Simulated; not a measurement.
**Nudged elastic band run: F2H6W**

input.yaml

```yaml
crystal:
  periodic: [false, false, false]
  atoms:
    - { symbol: W, position_ang: [-0.089911, -0.00721, -0.165519] }
    - { symbol: H, position_ang: [0.964001, -0.640697, 0.974999] }
    - { symbol: H, position_ang: [1.39177, 0.770937, -0.055777] }
    - { symbol: H, position_ang: [0.499728, 0.616017, -1.600799] }
    - { symbol: F, position_ang: [-1.595565, 0.869997, 0.406392] }
    - { symbol: H, position_ang: [-0.192763, -1.660232, 0.065194] }
    - { symbol: H, position_ang: [-0.442518, -0.900425, -1.533135] }
    - { symbol: F, position_ang: [0.311193, 1.657514, 2.301544] }
    - { symbol: H, position_ang: [1.182064, 1.542199, 2.514001] }
basis:
  gaussian: { orbitals: def2-SVP }
hamiltonian:
  xc: hf
neb:
  order_check: false
  images: 5
  f_tol: 0.05
  max_iterations: 60
  final_atoms:
    - { symbol: W, position_ang: [-0.5567089, 0.49506631, -0.28382158] }
    - { symbol: H, position_ang: [1.59056707, -0.19226299, 3.69414736] }
    - { symbol: H, position_ang: [0.9878221, -0.28998691, -1.86064288] }
    - { symbol: H, position_ang: [-1.62469805, 0.87079806, 0.96453286] }
    - { symbol: F, position_ang: [-1.80880961, -0.06906968, -1.51055986] }
    - { symbol: H, position_ang: [-0.10440404, -0.95661906, 0.4208093] }
    - { symbol: H, position_ang: [0.80247851, 0.35774917, -2.20549168] }
    - { symbol: F, position_ang: [0.81979534, 1.6016725, 0.23936073] }
    - { symbol: H, position_ang: [1.92195658, 0.4307526, 3.44856576] }
  initial_path:
    images:
      - { positions_ang: [[-0.089911, -0.00721, -0.165519], [0.964001, -0.640697, 0.974999], [1.39177, 0.770937, -0.055777], [0.499728, 0.616017, -1.600799], [-1.595565, 0.869997, 0.406392], [-0.192763, -1.660232, 0.065194], [-0.442518, -0.900425, -1.533135], [0.311193, 1.657514, 2.301544], [1.182064, 1.542199, 2.514001]] }
      - { positions_ang: [[-0.06211998, -0.01626752, -0.09870027], [0.6724061, -0.3761862, 1.34807549], [1.49808921, 0.518506, -0.0536112], [0.31250771, 0.96997626, -1.10658488], [-1.68157561, 0.55131833, 0.31276773], [-0.112223, -1.6890413, 0.10613967], [-0.32371262, -0.66359843, -1.58081158], [0.67015189, 1.61556664, 1.7040757], [1.05447529, 1.33782621, 2.27554934]] }
      - { positions_ang: [[-0.03432896, -0.02532503, -0.03188154], [0.38081121, -0.1116754, 1.72115198], [1.60440841, 0.266075, -0.0514454], [0.12528741, 1.32393553, -0.61237075], [-1.76758621, 0.23263966, 0.21914346], [-0.03168299, -1.71785059, 0.14708533], [-0.20490723, -0.42677186, -1.62848816], [1.02911077, 1.57361929, 1.10660741], [0.92688659, 1.13345341, 2.03709767]] }
      - { positions_ang: [[-0.00653793, -0.03438255, 0.03493719], [0.08921631, 0.15283541, 2.09422846], [1.71072762, 0.01364399, -0.0492796], [-0.06193288, 1.67789479, -0.11815663], [-1.85359682, -0.086039, 0.1255192], [0.04885701, -1.74665989, 0.188031], [-0.08610185, -0.18994529, -1.67616474], [1.38806966, 1.53167193, 0.50913911], [0.79929788, 0.92908062, 1.79864601]] }
      - { positions_ang: [[-0.18992826, 0.1421004, -0.07131574], [0.58966656, 0.03780261, 2.62753476], [1.46975911, -0.08756631, -0.65306736], [-0.5828546, 1.40886255, 0.24273987], [-1.83866775, -0.08038256, -0.41984049], [-0.00223001, -1.48331294, 0.26562377], [0.2100916, -0.00738047, -1.85260706], [1.19864489, 1.55500545, 0.41921299], [1.17351745, 0.76297128, 2.34861926]] }
      - { positions_ang: [[-0.37331858, 0.31858335, -0.17756866], [1.09011682, -0.07723019, 3.16084106], [1.22879061, -0.18877661, -1.25685512], [-1.10377633, 1.1398303, 0.60363636], [-1.82373868, -0.07472612, -0.96520018], [-0.05331702, -1.219966, 0.34321653], [0.50628506, 0.17518435, -2.02904937], [1.00922011, 1.57833898, 0.32928686], [1.54773702, 0.59686194, 2.89859251]] }
      - { positions_ang: [[-0.5567089, 0.49506631, -0.28382158], [1.59056707, -0.19226299, 3.69414736], [0.9878221, -0.28998691, -1.86064288], [-1.62469805, 0.87079806, 0.96453286], [-1.80880961, -0.06906968, -1.51055986], [-0.10440404, -0.95661906, 0.4208093], [0.80247851, 0.35774917, -2.20549168], [0.81979534, 1.6016725, 0.23936073], [1.92195658, 0.4307526, 3.44856576]] }
```

Run as:

```bash
$ dft run input.yaml --threads 2 --pin off --max-ram 3072MiB --backend cpu --events-out ev --progress --plain --runs-dir out
```

Output, in part (warnings, iteration lines):

```
NEB end point (image 0): max|allowed force component| = 1.148e-3 eV/Å (the criterion of neb.relax_end_points is 1.000e-2)
NEB end point (image 6): max|allowed force component| = 2.381e-2 eV/Å (the criterion of neb.relax_end_points is 1.000e-2)
NEB iter   1: max|band force component| = 1.629e1 eV/Å  barrier→ = 8.1267 eV  barrier← = 9.1123 eV  Δτ_max = 0.2000 Å  (441 SCF iters)
NEB iter   2: max|band force component| = 3.492e0 eV/Å  barrier→ = 5.1507 eV  barrier← = 6.1364 eV  Δτ_max = 0.2000 Å  (258 SCF iters)
NEB iter   3: max|band force component| = 2.455e0 eV/Å  barrier→ = 3.4914 eV  barrier← = 4.4770 eV  Δτ_max = 0.2000 Å  (252 SCF iters)
NEB iter   4: max|band force component| = 2.030e0 eV/Å  barrier→ = 2.4059 eV  barrier← = 3.3915 eV  Δτ_max = 0.2000 Å  (266 SCF iters)
NEB iter   5: max|band force component| = 1.538e0 eV/Å  barrier→ = 1.4118 eV  barrier← = 2.3974 eV  Δτ_max = 0.2000 Å  (253 SCF iters)
NEB iter   6: max|band force component| = 1.118e0 eV/Å  barrier→ = 1.3827 eV  barrier← = 2.3684 eV  Δτ_max = 0.2000 Å  (250 SCF iters)
NEB iter   7: max|band force component| = 1.418e0 eV/Å  barrier→ = 1.2184 eV  barrier← = 2.2040 eV  Δτ_max = 0.1000 Å  (245 SCF iters)
NEB iter   8: max|band force component| = 1.388e0 eV/Å  barrier→ = 0.9719 eV  barrier← = 1.9575 eV  Δτ_max = 0.1007 Å  (241 SCF iters)
NEB iter   9: max|band force component| = 1.509e0 eV/Å  barrier→ = 0.7808 eV  barrier← = 1.7664 eV  Δτ_max = 0.0502 Å  (258 SCF iters)
NEB iter  10: max|band force component| = 1.730e0 eV/Å  barrier→ = 0.7016 eV  barrier← = 1.6872 eV  Δτ_max = 0.1004 Å  (260 SCF iters)
NEB iter  11: max|band force component| = 1.822e0 eV/Å  barrier→ = 0.6155 eV  barrier← = 1.6011 eV  Δτ_max = 0.2000 Å  (241 SCF iters)
NEB iter  12: max|band force component| = 6.488e0 eV/Å  barrier→ = 0.6485 eV  barrier← = 1.6342 eV  Δτ_max = 0.1019 Å  (267 SCF iters)
NEB iter  13: max|band force component| = 1.143e0 eV/Å  barrier→ = 0.6342 eV  barrier← = 1.6198 eV  Δτ_max = 0.2000 Å  (245 SCF iters)
NEB iter  14: max|band force component| = 1.110e0 eV/Å  barrier→ = 0.5804 eV  barrier← = 1.5661 eV  Δτ_max = 0.2000 Å  (244 SCF iters)
NEB iter  15: max|band force component| = 1.750e0 eV/Å  barrier→ = 0.6138 eV  barrier← = 1.5995 eV  Δτ_max = 0.1013 Å  (263 SCF iters)
NEB iter  16: max|band force component| = 4.474e-1 eV/Å  barrier→ = 0.6069 eV  barrier← = 1.5926 eV  CI = image 1  Δτ_max = 0.2000 Å  (260 SCF iters)
NEB iter  17: max|band force component| = 5.212e-1 eV/Å  barrier→ = 0.7193 eV  barrier← = 1.7049 eV  CI = image 1  Δτ_max = 0.1000 Å  (262 SCF iters)
NEB iter  18: max|band force component| = 4.283e-1 eV/Å  barrier→ = 0.7526 eV  barrier← = 1.7382 eV  CI = image 1  Δτ_max = 0.1030 Å  (264 SCF iters)
NEB iter  19: max|band force component| = 4.295e-1 eV/Å  barrier→ = 0.8057 eV  barrier← = 1.7913 eV  CI = image 1  Δτ_max = 0.1997 Å  (281 SCF iters)
NEB iter  20: max|band force component| = 4.613e-1 eV/Å  barrier→ = 0.8460 eV  barrier← = 1.8317 eV  CI = image 1  Δτ_max = 0.1998 Å  (265 SCF iters)
NEB iter  21: max|band force component| = 1.544e0 eV/Å  barrier→ = 0.8439 eV  barrier← = 1.8295 eV  CI = image 1  Δτ_max = 0.1002 Å  (274 SCF iters)
NEB iter  22: max|band force component| = 1.107e0 eV/Å  barrier→ = 0.8204 eV  barrier← = 1.8060 eV  CI = image 1  Δτ_max = 0.1003 Å  (281 SCF iters)
NEB iter  23: max|band force component| = 6.582e-1 eV/Å  barrier→ = 0.8221 eV  barrier← = 1.8078 eV  CI = image 1  Δτ_max = 0.0998 Å  (258 SCF iters)
NEB iter  24: max|band force component| = 3.285e-1 eV/Å  barrier→ = 0.8017 eV  barrier← = 1.7873 eV  CI = image 1  Δτ_max = 0.1955 Å  (282 SCF iters)
NEB iter  25: max|band force component| = 3.004e-1 eV/Å  barrier→ = 0.7511 eV  barrier← = 1.7367 eV  CI = image 1  Δτ_max = 0.2000 Å  (279 SCF iters)
NEB iter  26: max|band force component| = 3.820e-1 eV/Å  barrier→ = 0.7440 eV  barrier← = 1.7296 eV  CI = image 1  Δτ_max = 0.1014 Å  (276 SCF iters)
NEB iter  27: max|band force component| = 3.798e-1 eV/Å  barrier→ = 0.7797 eV  barrier← = 1.7654 eV  CI = image 1  Δτ_max = 0.1978 Å  (260 SCF iters)
NEB iter  28: max|band force component| = 3.325e-1 eV/Å  barrier→ = 0.7143 eV  barrier← = 1.7000 eV  CI = image 1  Δτ_max = 0.2000 Å  (282 SCF iters)
NEB iter  29: max|band force component| = 3.883e-1 eV/Å  barrier→ = 0.7077 eV  barrier← = 1.6933 eV  CI = image 1  Δτ_max = 0.2000 Å  (273 SCF iters)
NEB iter  30: max|band force component| = 3.313e-1 eV/Å  barrier→ = 0.7039 eV  barrier← = 1.6896 eV  CI = image 1  Δτ_max = 0.1991 Å  (286 SCF iters)
NEB iter  31: max|band force component| = 3.576e-1 eV/Å  barrier→ = 0.7109 eV  barrier← = 1.6966 eV  CI = image 1  Δτ_max = 0.1943 Å  (272 SCF iters)
NEB iter  32: max|band force component| = 4.003e-1 eV/Å  barrier→ = 0.7118 eV  barrier← = 1.6975 eV  CI = image 1  Δτ_max = 0.1854 Å  (272 SCF iters)
NEB iter  33: max|band force component| = 4.369e-1 eV/Å  barrier→ = 0.7119 eV  barrier← = 1.6976 eV  CI = image 1  Δτ_max = 0.1274 Å  (280 SCF iters)
NEB iter  34: max|band force component| = 4.017e-1 eV/Å  barrier→ = 0.7417 eV  barrier← = 1.7273 eV  CI = image 1  Δτ_max = 0.1357 Å  (276 SCF iters)
NEB iter  35: max|band force component| = 4.810e-1 eV/Å  barrier→ = 0.8697 eV  barrier← = 1.8553 eV  CI = image 1  Δτ_max = 0.1935 Å  (287 SCF iters)
NEB iter  36: max|band force component| = 5.105e-1 eV/Å  barrier→ = 0.9013 eV  barrier← = 1.8869 eV  CI = image 1  Δτ_max = 0.0995 Å  (274 SCF iters)
NEB iter  37: max|band force component| = 5.346e-1 eV/Å  barrier→ = 0.8966 eV  barrier← = 1.8822 eV  CI = image 1  Δτ_max = 0.1976 Å  (271 SCF iters)
NEB iter  38: max|band force component| = 5.950e-1 eV/Å  barrier→ = 0.8950 eV  barrier← = 1.8806 eV  CI = image 1  Δτ_max = 0.2000 Å  (282 SCF iters)
NEB iter  39: max|band force component| = 5.969e0 eV/Å  barrier→ = 1.1543 eV  barrier← = 2.1400 eV  CI = image 3  Δτ_max = 0.2000 Å  (279 SCF iters)
NEB iter  40: max|band force component| = 5.348e0 eV/Å  barrier→ = 1.2073 eV  barrier← = 2.1930 eV  CI = image 3  Δτ_max = 0.1952 Å  (271 SCF iters)
NEB iter  41: max|band force component| = 2.603e0 eV/Å  barrier→ = 1.9984 eV  barrier← = 2.9840 eV  CI = image 1  Δτ_max = 0.2000 Å  (273 SCF iters)
NEB iter  42: max|band force component| = 2.483e0 eV/Å  barrier→ = 1.7261 eV  barrier← = 2.7117 eV  CI = image 1  Δτ_max = 0.2000 Å  (288 SCF iters)
NEB iter  43: max|band force component| = 6.230e0 eV/Å  barrier→ = 1.6200 eV  barrier← = 2.6057 eV  CI = image 3  Δτ_max = 0.1960 Å  (284 SCF iters)
NEB iter  44: max|band force component| = 3.489e0 eV/Å  barrier→ = 2.0664 eV  barrier← = 3.0521 eV  CI = image 1  Δτ_max = 0.1996 Å  (277 SCF iters)
NEB iter  45: max|band force component| = 2.595e0 eV/Å  barrier→ = 1.6198 eV  barrier← = 2.6054 eV  CI = image 1  Δτ_max = 0.1954 Å  (278 SCF iters)
NEB iter  46: max|band force component| = 6.099e0 eV/Å  barrier→ = 1.3961 eV  barrier← = 2.3817 eV  CI = image 3  Δτ_max = 0.1976 Å  (290 SCF iters)
NEB iter  47: max|band force component| = 2.243e0 eV/Å  barrier→ = 1.6311 eV  barrier← = 2.6168 eV  CI = image 1  Δτ_max = 0.1990 Å  (266 SCF iters)
NEB iter  48: max|band force component| = 5.505e0 eV/Å  barrier→ = 1.3801 eV  barrier← = 2.3658 eV  CI = image 3  Δτ_max = 0.2000 Å  (289 SCF iters)
NEB iter  49: max|band force component| = 2.255e0 eV/Å  barrier→ = 1.7389 eV  barrier← = 2.7246 eV  CI = image 1  Δτ_max = 0.2000 Å  (293 SCF iters)
NEB iter  50: max|band force component| = 1.364e0 eV/Å  barrier→ = 1.2545 eV  barrier← = 2.2402 eV  CI = image 1  Δτ_max = 0.1988 Å  (275 SCF iters)
NEB iter  51: max|band force component| = 4.777e0 eV/Å  barrier→ = 1.2282 eV  barrier← = 2.2138 eV  CI = image 3  Δτ_max = 0.2000 Å  (272 SCF iters)
NEB iter  52: max|band force component| = 9.874e-1 eV/Å  barrier→ = 1.0746 eV  barrier← = 2.0603 eV  CI = image 1  Δτ_max = 0.2000 Å  (272 SCF iters)
NEB iter  53: max|band force component| = 4.029e0 eV/Å  barrier→ = 1.0193 eV  barrier← = 2.0050 eV  CI = image 3  Δτ_max = 0.0994 Å  (265 SCF iters)
NEB iter  54: max|band force component| = 1.033e0 eV/Å  barrier→ = 0.9823 eV  barrier← = 1.9679 eV  CI = image 1  Δτ_max = 0.1996 Å  (270 SCF iters)
NEB iter  55: max|band force component| = 4.449e0 eV/Å  barrier→ = 0.9430 eV  barrier← = 1.9286 eV  CI = image 3  Δτ_max = 0.1990 Å  (259 SCF iters)
NEB iter  56: max|band force component| = 3.580e0 eV/Å  barrier→ = 0.8231 eV  barrier← = 1.8087 eV  CI = image 3  Δτ_max = 0.2000 Å  (264 SCF iters)
NEB iter  57: max|band force component| = 2.300e0 eV/Å  barrier→ = 1.0155 eV  barrier← = 2.0011 eV  CI = image 1  Δτ_max = 0.1976 Å  (254 SCF iters)
NEB iter  58: max|band force component| = 1.740e0 eV/Å  barrier→ = 0.8564 eV  barrier← = 1.8420 eV  CI = image 1  Δτ_max = 0.2000 Å  (273 SCF iters)
NEB iter  59: max|band force component| = 9.916e-1 eV/Å  barrier→ = 0.7883 eV  barrier← = 1.7739 eV  CI = image 1  Δτ_max = 0.1989 Å  (263 SCF iters)
NEB iter  60: max|band force component| = 5.314e-1 eV/Å  barrier→ = 0.7381 eV  barrier← = 1.7237 eV  CI = image 1  Δτ_max = 0.1971 Å  (258 SCF iters)
Error: NEB band did not converge after 60 iterations: max|band force component| = 5.31e-1 eV/Å (threshold 5.0e-2); raise `neb.max_iterations` in a new run, which can start from the last band evaluated (`neb.initial_path`, with `crystal.atoms` and `neb.final_atoms` set to its first and last images), …
```

It did not converge within its limit. The band didn't meet its force threshold, so its energies are provisional: the largest band force was still 0.53 eV/Å, and over the last iterations the top moved between 0.74 and 0.86 eV. Neighbouring images lie up to 6.5 Å apart, so the band is torn or far too coarse. Inner images lie below an end point, which means an intermediate or an end that isn't the lowest structure nearby. The orbitals stay closed-shell, which can raise the energy where a bond breaks towards radicals; this wasn't checked here.

Final band (atoms are numbered from 1 in the order of the input):

```json
{"image": "0", "path coordinate (Å)": "0.00", "energy (eV)": "0.00", "W1–H2 (Å)": "1.68", "F8–H9 (Å)": "0.90", "W1–F8 (Å)": "3.00"}
{"image": "1", "path coordinate (Å)": "6.46", "energy (eV)": "0.74", "W1–H2 (Å)": "1.70", "F8–H9 (Å)": "0.91", "W1–F8 (Å)": "4.14"}
{"image": "2", "path coordinate (Å)": "10.88", "energy (eV)": "-0.04", "W1–H2 (Å)": "1.67", "F8–H9 (Å)": "0.90", "W1–F8 (Å)": "3.05"}
{"image": "3", "path coordinate (Å)": "15.31", "energy (eV)": "0.54", "W1–H2 (Å)": "2.16", "F8–H9 (Å)": "2.14", "W1–F8 (Å)": "1.95"}
{"image": "4", "path coordinate (Å)": "19.74", "energy (eV)": "-1.06", "W1–H2 (Å)": "2.24", "F8–H9 (Å)": "2.52", "W1–F8 (Å)": "1.84"}
{"image": "5", "path coordinate (Å)": "24.16", "energy (eV)": "-0.98", "W1–H2 (Å)": "4.81", "F8–H9 (Å)": "5.59", "W1–F8 (Å)": "1.84"}
{"image": "6", "path coordinate (Å)": "28.59", "energy (eV)": "-0.99", "W1–H2 (Å)": "4.57", "F8–H9 (Å)": "3.59", "W1–F8 (Å)": "1.84"}
```

The run took 4.3 min on 2 threads of Arm Neoverse V2 (shared host), peak memory 0.17 GiB.
